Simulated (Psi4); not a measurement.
Here is a job for Psi4.
```
memory 2 GB

molecule {
0 3
O    -0.00000000   -0.00000000   -0.97801093
S     0.00000000    0.00000000    0.48900547
}

set {
  basis aug-cc-pvtz
  reference uks
}

energy('b3lyp')
print_variables()
```

Task: What does this run give for the total energy, nuclear repulsion energy, number of basis functions, dipole moment?

Result: 
| Quantity | Value |
|---|---|
| total energy | -473.4290 Eh |
| nuclear repulsion energy | 46.1717 Eh |
| number of basis functions | 96 |
| dipole moment | 1.49 D |

These values belong to the state on which the SCF converged, which isn't shown to be the lowest.
